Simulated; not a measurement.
Cf, 98 electrons, occupied as [Rn] 5f10 6d2 (not the ground configuration).

Calculated with a radial shooting solver on a logarithmic mesh with Libxc functionals: scalar-relativistic Kohn-Sham, PBE, spin-polarised, spherical densities, finite nucleus; open shells are filled with parallel spins first (spin-orbit coupling, left out, can overturn this in heavy ions); Fermi nuclear charge, rms radius 5.84 fm (estimated from 0.836 A^(1/3) + 0.57 fm).

Energy parts (hartree):
| part | energy |
|---|---|
| total | -32912.8240 |
| kinetic | 39783.8945 |
| electron-nucleus | -84313.2382 |
| Hartree | 12146.5320 |
| exchange-correlation | -530.0123 |

Orbitals (lengths in bohr, moments of r in powers of bohr; <r^-3> diverges for s and p1/2; r(90%) holds 90 % of the orbital's charge):
| orbital | occ. | eigenvalue (hartree) | r(90%) | <1/r> | <r^-3> | <r^2> |
|---|---|---|---|---|---|---|
| 1s down | 1 | -4979.001 | 0.0231 | 138.0 | - | 0.0002180 |
| 1s up | 1 | -4979.001 | 0.0231 | 138.0 | - | 0.0002180 |
| 2s up | 1 | -954.2658 | 0.0815 | 32.58 | - | 0.003227 |
| 2s down | 1 | -954.2648 | 0.0815 | 32.58 | - | 0.003227 |
| 2p up | 3 | -774.2046 | 0.0809 | 26.21 | 62450 | 0.002991 |
| 2p down | 3 | -774.2037 | 0.0809 | 26.21 | 62450 | 0.002991 |
| 3s up | 1 | -245.7300 | 0.198 | 11.93 | - | 0.02069 |
| 3s down | 1 | -245.7115 | 0.198 | 11.94 | - | 0.02069 |
| 3p up | 3 | -196.4632 | 0.210 | 10.16 | 15530 | 0.02278 |
| 3p down | 3 | -196.4436 | 0.210 | 10.17 | 15530 | 0.02278 |
| 3d up | 5 | -157.7286 | 0.198 | 9.355 | 1622 | 0.01909 |
| 3d down | 5 | -157.7130 | 0.198 | 9.355 | 1623 | 0.01908 |
| 4s up | 1 | -64.82374 | 0.413 | 5.229 | - | 0.09418 |
| 4s down | 1 | -64.81180 | 0.413 | 5.228 | - | 0.09419 |
| 4p up | 3 | -48.76648 | 0.453 | 4.521 | 4224 | 0.1119 |
| 4p down | 3 | -48.75665 | 0.453 | 4.520 | 4223 | 0.1119 |
| 4d up | 5 | -34.01941 | 0.479 | 4.080 | 407.2 | 0.1211 |
| 4d down | 5 | -34.00836 | 0.479 | 4.080 | 407.2 | 0.1211 |
| 4f up | 7 | -18.91914 | 0.485 | 3.742 | 93.38 | 0.1159 |
| 4f down | 7 | -18.90141 | 0.485 | 3.742 | 93.37 | 0.1158 |
| 5s up | 1 | -14.75302 | 0.831 | 2.405 | - | 0.3888 |
| 5s down | 1 | -14.69610 | 0.830 | 2.410 | - | 0.3877 |
| 5p up | 3 | -9.64876 | 0.948 | 2.052 | 1068 | 0.4999 |
| 5p down | 3 | -9.57584 | 0.946 | 2.057 | 1073 | 0.4984 |
| 5d up | 5 | -4.66415 | 1.12 | 1.720 | 85.90 | 0.6792 |
| 5d down | 5 | -4.57847 | 1.12 | 1.724 | 86.41 | 0.6774 |
| 6s up | 1 | -2.07225 | 1.86 | 1.018 | - | 1.897 |
| 6s down | 1 | -1.98906 | 1.86 | 1.014 | - | 1.911 |
| 6p up | 3 | -0.89663 | 2.42 | 0.7784 | 157.2 | 3.125 |
| 6p down | 3 | -0.82718 | 2.44 | 0.7722 | 153.7 | 3.170 |
| 5f up | 7 | -0.16611 | 1.96 | 1.135 | 9.614 | 1.826 |
| 5f down | 3 | -0.07934 | 2.02 | 1.123 | 9.466 | 1.945 |
| 6d up | 2 | -0.04098 | 7.03 | 0.3405 | 2.556 | 21.50 |

The highest occupied level is 6d up at -1.115 eV. The spin density at the nucleus is -27.64 e/bohr^3 (1s 0.04, 2s -2.68, 3s -16.26, 4s 15.86, 5s -56.72, 6s 32.12). The density falls to 0.001 e/bohr^3 at r = 4.80 bohr.

Run time: the calculation behind this took 0.51 s on one thread (processor not recorded).
